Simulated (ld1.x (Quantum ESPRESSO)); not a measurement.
# Building the ultrasoft potential for actinium (LDA (PZ), fully relativistic).

Input for ld1.x (Quantum ESPRESSO) 7.5:

```
&input
   title='Ac', zed=89., rel=2, dft='PZ', iswitch=3,
   config='[Rn] 5f0 6d1 7s1.75 7p0.25', rel_dist='average',
   nld=7, rlderiv=3.55, eminld=-5.0, emaxld=5.0, deld=0.02
 /
 &inputp
   pseudotype=3, tm=.true., lloc=-1, rcloc=3.10,
   nlcc=.true., rcore=0.95,
   which_augfun='PSQ', rmatch_augfun_nc=.true.,
   file_pseudopw='Ac.UPF', file_wfcaegen='ae.wfc', file_wfcncgen='nc.wfc', file_beta='beta', file_chi='chi', file_wfcusgen='us.wfc'
 /
8
6S  1  0   2.00   0.00  2.60  3.25  0.0
7S  2  0   1.75   0.00  2.60  3.25  0.0
6P  2  1   6.00   0.00  2.55  2.90  0.0
7P  3  1   0.25   0.00  2.55  2.90  0.0
6D  3  2   1.00   0.00  2.15  2.90  0.0
6D  3  2   0.00   2.75  2.15  2.90  0.0
5F  4  3   0.00   0.00  1.70  1.95  0.0
5F  4  3   0.00   1.25  1.70  1.95  0.0
 &test
   configts(1)='5f0 6s2 6p6 6d1 7s1.75 7p0.25'
 /
```

Command:

```bash
ld1.x < Ac.in > Ac.out
```

The program printed (shortened: banner, matrices, multipoles, cross overlaps and the repeated all-electron block are left out):

```
Program LD1 v.7.5
 classical turning point too close to mesh           7           1           1
 classical turning point too close to mesh           7           1          -2
 state nlj           5           3   2.5000000000000000       not converged
 state nlj           5           3   3.5000000000000000       not converged
 state nlj           5           3   2.5000000000000000       not converged
 state nlj           5           3   3.5000000000000000       not converged
 state nlj           5           3   3.5000000000000000       not converged
     --------------------------- All-electron run ----------------------------

     Ac
     dirac relativistic calculation

     atomic number is 89.00
     dft =PZ   lsd =0 sic =0 latt =0  beta=0.20 tr2=1.0E-14
     Exchange-correlation= PZ
                           (   1   1   0   0   0   0   0)
     mesh =1289 r(mesh) = 100.62127 a.u. xmin = -7.00 dx = 0.01250
     1 Ry =  13.60569312 eV, c = 137.03599908

     n l j   nl                  e(Ry)          e(Ha)          e(eV)
     Spin orbit split results
     1 0 0.5 1S 1( 2.00)     -7850.4851     -3925.2426   -106811.2915
     2 0 0.5 2S 1( 2.00)     -1447.8010      -723.9005    -19698.3360
     2 1 0.5 2P 1( 2.00)     -1394.6554      -697.3277    -18975.2533
     2 1 1.5 2P 1( 4.00)     -1155.9278      -577.9639    -15727.1989
     3 0 0.5 3S 1( 2.00)      -360.9330      -180.4665     -4910.7437
     3 1 0.5 3P 1( 2.00)      -336.8076      -168.4038     -4582.5013
     3 1 1.5 3P 1( 4.00)      -282.3034      -141.1517     -3840.9334
     4 0 0.5 4S 1( 2.00)       -89.6083       -44.8042     -1219.1831
     4 1 0.5 4P 1( 2.00)       -78.8679       -39.4339     -1073.0518
     4 1 1.5 4P 1( 4.00)       -64.8863       -32.4431      -882.8227
     3 2 1.5 3D 1( 4.00)      -243.5990      -121.7995     -3314.3336
     3 2 2.5 3D 1( 6.00)      -232.3519      -116.1760     -3161.3090
     5 0 0.5 5S 1( 2.00)       -19.2537        -9.6268      -261.9598
     5 1 0.5 5P 1( 2.00)       -15.2041        -7.6020      -206.8617
     5 1 1.5 5P 1( 4.00)       -12.0460        -6.0230      -163.8946
     4 2 1.5 4D 1( 4.00)       -47.6330       -23.8165      -648.0804
     4 2 2.5 4D 1( 6.00)       -45.0420       -22.5210      -612.8272
     6 0 0.5 6S 1( 2.00)        -3.0062        -1.5031       -40.9016
     5 2 1.5 5D 1( 4.00)        -6.1555        -3.0777       -83.7492
     5 2 2.5 5D 1( 6.00)        -5.6994        -2.8497       -77.5449
     4 3 2.5 4F 1( 6.00)       -22.4080       -11.2040      -304.8770
     4 3 3.5 4F 1( 8.00)       -21.7554       -10.8777      -295.9969
     6 1 0.5 6P 1( 2.00)        -1.8814        -0.9407       -25.5983
     6 1 1.5 6P 1( 4.00)        -1.3818        -0.6909       -18.8005
     5 3 2.5 5F 1( 0.00)        -0.0418        -0.0209        -0.5683
     5 3 3.5 5F 1( 0.00)        -0.0113        -0.0057        -0.1544
     6 2 1.5 6D 1( 0.40)        -0.2102        -0.1051        -2.8597
     6 2 2.5 6D 1( 0.60)        -0.1814        -0.0907        -2.4687
     7 0 0.5 7S 1( 1.75)        -0.3153        -0.1576        -4.2898
     7 1 0.5 7P 1( 0.08)        -0.1342        -0.0671        -1.8261
     7 1 1.5 7P 1( 0.17)        -0.0951        -0.0476        -1.2945
     Averaged results
     1 0     1S 1( 2.00)     -7850.4851     -3925.2426   -106811.2915
     2 0     2S 1( 2.00)     -1447.8010      -723.9005    -19698.3360
     2 1     2P 1( 6.00)     -1235.5037      -617.7518    -16809.8837
     3 0     3S 1( 2.00)      -360.9330      -180.4665     -4910.7437
     3 1     3P 1( 6.00)      -300.4715      -150.2357     -4088.1227
     4 0     4S 1( 2.00)       -89.6083       -44.8042     -1219.1831
     4 1     4P 1( 6.00)       -69.5468       -34.7734      -946.2324
     3 2     3D 1(10.00)      -236.8508      -118.4254     -3222.5189
     5 0     5S 1( 2.00)       -19.2537        -9.6268      -261.9598
     5 1     5P 1( 6.00)       -13.0987        -6.5494      -178.2170
     4 2     4D 1(10.00)       -46.0784       -23.0392      -626.9285
     6 0     6S 1( 2.00)        -3.0062        -1.5031       -40.9016
     5 2     5D 1(10.00)        -5.8818        -2.9409       -80.0266
     4 3     4F 1(14.00)       -22.0351       -11.0175      -299.8027
     6 1     6P 1( 6.00)        -1.5484        -0.7742       -21.0665
     5 3     5F 1( 0.00)        -0.0244        -0.0122        -0.3318
     6 2     6D 1( 1.00)        -0.1929        -0.0965        -2.6251
     7 0     7S 1( 1.75)        -0.3153        -0.1576        -4.2898
     7 1     7P 1( 0.25)        -0.1082        -0.0541        -1.4717

     final scf error:  3.2E-15 reached in  34 iterations

     Etot =  -51545.780166 Ry,  -25772.890083 Ha, -701316.066726 eV

     Ekin =   62154.410262 Ry,   31077.205131 Ha,  845653.832266 eV
     Encl = -132197.763478 Ry,  -66098.881739 Ha,-1798642.201431 eV
     Eh   =   19372.107040 Ry,    9686.053520 Ha,  263570.943526 eV
     Exc  =    -874.533990 Ry,    -437.266995 Ha,  -11898.641088 eV

     normalization and overlap integrals

     s(1S/1S) =  1.000000  <r> =   0.0143  <r2> =    0.0003  r(max) =   0.0086
     s(2S/2S) =  1.000000  <r> =   0.0594  <r2> =    0.0043  r(max) =   0.0510
     s(2P/2P) =  1.000000  <r> =   0.0483  <r2> =    0.0030  r(max) =   0.0373
     s(2P/2P) =  1.000000  <r> =   0.0582  <r2> =    0.0041  r(max) =   0.0456
     s(3S/3S) =  1.000000  <r> =   0.1547  <r2> =    0.0275  r(max) =   0.1439
     s(3P/3P) =  1.000000  <r> =   0.1456  <r2> =    0.0248  r(max) =   0.1335
     s(3P/3P) =  1.000000  <r> =   0.1633  <r2> =    0.0310  r(max) =   0.1513
     s(4S/4S) =  1.000000  <r> =   0.3377  <r2> =    0.1289  r(max) =   0.3203
     s(4P/4P) =  1.000000  <r> =   0.3366  <r2> =    0.1291  r(max) =   0.3163
     s(4P/4P) =  1.000000  <r> =   0.3727  <r2> =    0.1578  r(max) =   0.3495
     s(3D/3D) =  1.000000  <r> =   0.1411  <r2> =    0.0234  r(max) =   0.1164
     s(3D/3D) =  1.000000  <r> =   0.1464  <r2> =    0.0250  r(max) =   0.1208
     s(5S/5S) =  1.000000  <r> =   0.7143  <r2> =    0.5708  r(max) =   0.6780
     s(5P/5P) =  1.000000  <r> =   0.7474  <r2> =    0.6277  r(max) =   0.6951
     s(5P/5P) =  1.000000  <r> =   0.8282  <r2> =    0.7704  r(max) =   0.7683
     s(4D/4D) =  1.000000  <r> =   0.3712  <r2> =    0.1589  r(max) =   0.3409
     s(4D/4D) =  1.000000  <r> =   0.3822  <r2> =    0.1682  r(max) =   0.3495
     s(6S/6S) =  1.000000  <r> =   1.6003  <r2> =    2.8621  r(max) =   1.4533
     s(5D/5D) =  1.000000  <r> =   0.9452  <r2> =    1.0165  r(max) =   0.8491
     s(5D/5D) =  1.000000  <r> =   0.9751  <r2> =    1.0818  r(max) =   0.8705
     s(4F/4F) =  1.000000  <r> =   0.3762  <r2> =    0.1666  r(max) =   0.3009
     s(4F/4F) =  1.000000  <r> =   0.3817  <r2> =    0.1715  r(max) =   0.3046
     s(6P/6P) =  1.000000  <r> =   1.8061  <r2> =    3.6709  r(max) =   1.6062
     s(6P/6P) =  1.000000  <r> =   2.0489  <r2> =    4.7332  r(max) =   1.7974
     s(5F/5F) =  1.000000  <r> =   2.0924  <r2> =    6.2591  r(max) =   1.2509
     s(5F/5F) =  1.000000  <r> =   2.3036  <r2> =    8.1261  r(max) =   1.2826
     s(6D/6D) =  1.000000  <r> =   3.3954  <r2> =   13.6846  r(max) =   2.5828
     s(6D/6D) =  1.000000  <r> =   3.5930  <r2> =   15.3650  r(max) =   2.7152
     s(7S/7S) =  1.000000  <r> =   4.2880  <r2> =   20.7381  r(max) =   3.7112
     s(7P/7P) =  1.000000  <r> =   5.5945  <r2> =   35.6695  r(max) =   4.7061
     s(7P/7P) =  1.000000  <r> =   6.4294  <r2> =   47.1234  r(max) =   5.3998

     ------------------------ End of All-electron run ------------------------

     --------------------- Generating US pseudopotential ---------------------

      Generating local potential from pseudized AE potential:
      Matching radius rcloc =   3.1000

      Local pseudo, rcloc= 3.115 Estimated cut-off energy=     2.55 Ry

      Computing core charge for nlcc:

       r > 0.95 : true rho core
       r < 0.95 : rho core = a sin(br)/r    a=  39.65  b=   2.62

      Integrated core pseudo-charge :  21.74

     Fully relativistic calculation: |psi|^2

     Wfc 6S LC norm =  0.99975570 SC norm =  0.00024428 missing  0.00000002

     Wfc 7S LC norm =  0.99996666 SC norm =  0.00003172 missing  0.00000163

     Wfc 6P LC norm =  0.99980861 SC norm =  0.00019135 missing  0.00000004

     Wfc 6P LC norm =  0.99985043 SC norm =  0.00014927 missing  0.00000031

     Wfc 7P LC norm =  0.99998141 SC norm =  0.00001829 missing  0.00000029

     Wfc 7P LC norm =  0.99998592 SC norm =  0.00001224 missing  0.00000185

     Wfc 6D LC norm =  0.99994596 SC norm =  0.00005400 missing  0.00000004

     Wfc 6D LC norm =  0.99995194 SC norm =  0.00004472 missing  0.00000334

     Wfc 5F LC norm =  0.99982341 SC norm =  0.00017654 missing  0.00000006

     Wfc 5F LC norm =  0.99983914 SC norm =  0.00015934 missing  0.00000152
      Wfc-us  6S rcutus= 3.275  Estimated cut-off energy=     5.53 Ry
      Wfc-us  7S rcutus= 3.275  Estimated cut-off energy=    11.24 Ry
      Wfc-us  6P rcutus= 2.890  Estimated cut-off energy=    10.36 Ry
      Wfc-us  6P rcutus= 2.890  Estimated cut-off energy=    10.08 Ry
      Wfc-us  7P rcutus= 2.890  Estimated cut-off energy=    19.18 Ry
      Wfc-us  7P rcutus= 2.890  Estimated cut-off energy=    17.86 Ry
      Wfc-us  6D rcutus= 2.890  Estimated cut-off energy=    13.45 Ry
      Wfc-us  6D rcutus= 2.890  Estimated cut-off energy=    13.36 Ry
      Wfc-us  6D rcutus= 2.890  Estimated cut-off energy=    25.14 Ry
      Wfc-us  6D rcutus= 2.890  Estimated cut-off energy=    24.73 Ry
      Wfc-us  5F rcutus= 1.937  Estimated cut-off energy=    41.57 Ry
      Wfc-us  5F rcutus= 1.937  Estimated cut-off energy=    41.48 Ry
      Wfc-us  5F rcutus= 1.937  Estimated cut-off energy=    54.07 Ry
      Wfc-us  5F rcutus= 1.937  Estimated cut-off energy=    52.39 Ry

     Q pseudized with Bessel functions
     Expected ecutrho=     243.6593 due to l1=  3   l2=  3

     ------------------- End of pseudopotential generation -------------------

 classical turning point too close to mesh           7           1           1
 classical turning point too close to mesh           7           1          -2
 state nlj           5           3   2.5000000000000000       not converged
 state nlj           5           3   3.5000000000000000       not converged
 state nlj           5           3   2.5000000000000000       not converged
 state nlj           5           3   3.5000000000000000       not converged
 state nlj           5           3   3.5000000000000000       not converged
     Computing logarithmic derivative in   3.55243
     Computing logarithmic derivative in   3.55243
     Computing the partial wave expansion
     R is outside the sphere for l=    0 j= 0.50
     R is outside the sphere for l=    0 j= 0.50
     R is outside the sphere for l=    1 j= 0.50
     R is outside the sphere for l=    1 j= 0.50
     R is outside the sphere for l=    1 j= 1.50
     R is outside the sphere for l=    1 j= 1.50
     R is outside the sphere for l=    2 j= 1.50
     R is outside the sphere for l=    2 j= 1.50
     R is outside the sphere for l=    2 j= 2.50
     R is outside the sphere for l=    2 j= 2.50
     R is outside the sphere for l=    3 j= 2.50
     R is outside the sphere for l=    3 j= 2.50
     R is outside the sphere for l=    3 j= 3.50
     R is outside the sphere for l=    3 j= 3.50

     ---------------------- Testing the pseudopotential ----------------------

     Ac
     dirac relativistic calculation

     atomic number is 89.00   valence charge is 11.00
     dft =PZ   lsd =0 sic =0 latt =0  beta=0.20 tr2=1.0E-14
     mesh =1289 r(mesh) = 100.62127 xmin = -7.00 dx = 0.01250

     n l  j  nl             e AE (Ry)       e PS (Ry)    De AE-PS (Ry)
     4 3 2.5 5F   1( 0.00)       -0.04177       -0.04177       -0.00000
     4 3 3.5 5F   1( 0.00)       -0.01135       -0.01135        0.00000
     1 0 0.5 6S   1( 2.00)       -3.00621       -3.00621        0.00000
     2 1 0.5 6P   1( 2.00)       -1.88144       -1.88144       -0.00000
     2 1 1.5 6P   1( 4.00)       -1.38181       -1.38181        0.00000
     3 2 1.5 6D   1( 0.40)       -0.21019       -0.21018       -0.00000
     3 2 2.5 6D   1( 0.60)       -0.18144       -0.18144        0.00000
     2 0 0.5 7S   1( 1.75)       -0.31530       -0.31530        0.00000
     3 1 0.5 7P   1( 0.08)       -0.13421       -0.13421       -0.00000
     3 1 1.5 7P   1( 0.17)       -0.09514       -0.09514       -0.00000

     eps = 1.7E-16  iter =  3

     Etot =  -51545.780166 Ry,  -25772.890083 Ha, -701316.066726 eV
     Etotps =  -109.431350 Ry,     -54.715675 Ha,   -1488.889371 eV

     Ekin =      16.773542 Ry,       8.386771 Ha,     228.215671 eV
     Encl =    -106.805023 Ry,     -53.402511 Ha,   -1453.156362 eV
     Ehrt =      46.090553 Ry,      23.045276 Ha,     627.093916 eV
     Ecxc =     -59.731133 Ry,     -29.865566 Ha,    -812.683461 eV
     (Ecc =     -48.781517 Ry,     -24.390759 Ha,    -663.706356 eV)
     Epseu=      -5.759290 Ry,      -2.879645 Ha,     -78.359135 eV

     ---------------------- End of pseudopotential test ----------------------
```

A Bessel basis up to 400 Ry misses an occupied level by 0.03 Ry, so cutoffs and ghosts were not judged. Its overlap operator is not positive definite in a basis up to 400 Ry (lowest eigenvalue p3/2 -0.51, d3/2 -16.34, d5/2 -0.42), so the file is unfit for use: the generalised eigenproblem breaks down once the basis is large enough, and its test numbers describe a broken file.

Generation and configuration tests took about 5 s on one core of a shared server CPU.
